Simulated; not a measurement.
Program: an electronic-structure code. Geometries: PBE0-D4/def2-TZVP. ΔE: electronic, gas phase. CCSD(T)/CBS adds triple-zeta CCSD(T) − MP2 to the extrapolated MP2 energy (def2 sets, frozen cores). DFT in def2-TZVPP. Each species was taken in one conformer, which may not be the lowest.

Reaction (ligand exchange at the Si–O bond): `C[SiH2]BO[SiH3]` + `C[SiH](N)S` → `C[SiH](S)N[SiH3]` + `C[SiH2]BO`

```
           species  r2SCAN energy (Eh)
 `C[SiH2]BO[SiH3]`          -722.58113
      `C[SiH](N)S`          -784.78462
`C[SiH](S)N[SiH3]`         -1075.48033
       `C[SiH2]BO`          -431.87707
```

Problem. Work out ΔE.

Solution. ΔE = (-1075.48033) + (-431.87707) − (-722.58113) − (-784.78462) = 0.00835 Eh = +21.9 kJ/mol. CCSD(T)/CBS gives +21.5 kJ/mol.

Largest T1 diagnostic among the species: 0.013.

The D4 term adds −7.1 kJ/mol with B3LYP and −4.0 kJ/mol with PBE0; it sums over pairs of atoms, weighted by their polarisabilities, and B3LYP, whose exchange is more repulsive, gets the larger term. In def2-TZVPP, CCSD(T) changes the Hartree–Fock value by −16.6 kJ/mol (the triples alone add −2.4 kJ/mol) and MP2 changes it by −17.2 kJ/mol.

B3LYP here is the variant with VWN-RPA as its local correlation; programs differ in this.

Wall-clock times of runs on species here (11 to 14 atoms): PBE0-D4/def2-TZVPP single point (4 runs), 1.8 to 3.7 s each on 2 to 4 threads, plus one NVIDIA H100 GPU for one of the runs; PBE0-D4/def2-TZVP vibrational analysis, 2.9 min on 2 threads. They ran on various AMD EPYC and Arm Neoverse processors. The hosts and some GPUs were shared, so the times are rough. The program was a development build.
